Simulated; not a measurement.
Two members of one family (Series SiEt2X2), computed with an electronic-structure code in the gas phase. The two geometries come from different levels. Binding counts from free atoms in the multiplicity of their measured ground term, without zero-point energy. A dash marks a value that wasn't run or was left out as unsound. The structures are stationary points that may keep the symmetry of their start.

First: SiEt2(OEt)2 (singlet, charge 0, PBE-D4/def2-SVP geometry).

Cartesian coordinates in Å:
```
Si -0.2465 -0.2218 0.0069
C -1.5339 -1.1172 -1.0382
C -2.5028 -0.2069 -1.8099
H -2.0900 -1.8241 -0.3820
H -0.9594 -1.7553 -1.7463
H -3.1823 -0.7918 -2.4644
H -3.1393 0.3932 -1.1278
H -1.9467 0.5086 -2.4474
C -0.8718 0.4243 1.6717
C -2.0002 1.4637 1.5827
H 0.0096 0.8506 2.2018
H -1.1904 -0.4444 2.2910
H -2.2700 1.8734 2.5784
H -1.7138 2.3187 0.9368
H -2.9247 1.0291 1.1500
O 0.2985 1.0443 -0.9510
C 1.3545 1.9250 -0.5843
C 1.6893 2.8237 -1.7629
H 1.0548 2.5458 0.2950
H 2.2517 1.3406 -0.2745
H 2.5069 3.5280 -1.5033
H 2.0118 2.2168 -2.6330
H 0.8012 3.4141 -2.0673
O 1.1024 -1.2011 0.2777
C 1.1255 -2.3892 1.0518
C 2.5177 -2.9971 1.0040
H 0.8399 -2.1780 2.1114
H 0.3780 -3.1260 0.6649
H 2.5638 -3.9298 1.6021
H 2.8009 -3.2334 -0.0407
H 3.2653 -2.2836 1.4067
```

```tsv
level	HOMO (eV)	LUMO (eV)	gap (eV)	vertical IE (eV)	binding per atom (eV)
PBE-D4/def2-TZVP	-5.92	0.06	5.98	8.34	4.20
r2SCAN-D4/def2-TZVP	-6.21	0.66	6.86	–	4.14
B3LYP-D4/6-31G	-6.87	1.63	8.50	–	4.01
PBE0-D4/def2-SVP	-7.23	1.41	8.63	–	4.18
PBE0-D4/def2-TZVP	-7.30	0.86	8.15	8.91	4.14
```

Second: SiEt2(OtBu)2 (singlet, charge 0, r2SCAN-D4/def2-SVP geometry).

Cartesian coordinates in Å:
```
Si -0.106 0.616 0.247
C -1.581 1.774 0.349
C -1.299 3.216 -0.093
H -1.996 1.760 1.375
H -2.361 1.330 -0.298
H -2.219 3.820 -0.131
H -0.605 3.725 0.596
H -0.841 3.235 -1.095
C 1.294 1.075 1.424
C 2.182 2.239 0.971
H 1.907 0.164 1.560
H 0.864 1.287 2.421
H 3.022 2.409 1.664
H 2.603 2.054 -0.031
H 1.618 3.184 0.905
O 0.411 0.743 -1.328
C 1.132 -0.151 -2.186
C 0.133 -1.134 -2.796
C 1.762 0.727 -3.264
C 2.212 -0.900 -1.401
H 0.629 -1.817 -3.504
H -0.341 -1.727 -1.998
H -0.654 -0.582 -3.335
H 0.979 1.296 -3.790
H 2.311 0.118 -4.000
H 2.462 1.446 -2.811
H 1.755 -1.519 -0.613
H 2.916 -0.192 -0.934
H 2.788 -1.562 -2.068
O -0.539 -0.984 0.484
C -1.297 -1.689 1.469
C -2.785 -1.564 1.131
C -0.847 -3.147 1.374
C -1.011 -1.135 2.868
H -3.398 -2.167 1.820
H -3.116 -0.516 1.204
H -2.967 -1.913 0.102
H -1.022 -3.529 0.356
H -1.397 -3.780 2.087
H 0.230 -3.226 1.590
H -1.327 -0.081 2.947
H 0.064 -1.196 3.097
H -1.561 -1.706 3.634
```

Task: Estimate the same table for the second.

Result: 
```
              level  HOMO (eV)  LUMO (eV)  gap (eV)  vertical IE (eV)  binding per atom (eV)
   PBE-D4/def2-TZVP      -5.78       0.00      5.78              8.08                   4.25
r2SCAN-D4/def2-TZVP      -6.05       0.59      6.64                 –                   4.19
     B3LYP-D4/6-31G      -6.64       1.63      8.27                 –                   4.08
   PBE0-D4/def2-SVP      -7.05       1.32      8.38                 –                   4.24
  PBE0-D4/def2-TZVP      -7.12       0.78      7.90              8.64                   4.20
```

Wall times: B3LYP-D4/6-31G single point (2 runs, 31 to 43 atoms), 3.1 to 6.5 s each; PBE0-D4/def2-SVP single point (2 runs, 31 to 43 atoms), 2.3 to 11 s each; PBE-D4/def2-TZVP single point (7 runs, 31 to 43 atoms), 2.4 to 12 s each; r2SCAN-D4/def2-TZVP single point (4 runs, 31 to 43 atoms), 4 to 15 s each; PBE0-D4/def2-TZVP single point (7 runs, 31 to 43 atoms), 3.3 to 24 s each; PBE-D4/def2-SVP relaxation (31 atoms), 20 s; r2SCAN-D4/def2-SVP relaxation (43 atoms), 76 s. They ran on one NVIDIA H100 GPU, with 2 threads of AMD EPYC 7R13. Launch command of the longest: `dft run in.yaml --threads 2 --pin off --events-out ev --progress --plain --max-ram 32768MiB --backend cuda --devices 0, --max-vram 18GiB`. The times give a sense of scale, and aren't a controlled comparison. The hosts and some GPUs were shared, so the times are rough. The program was a development build.
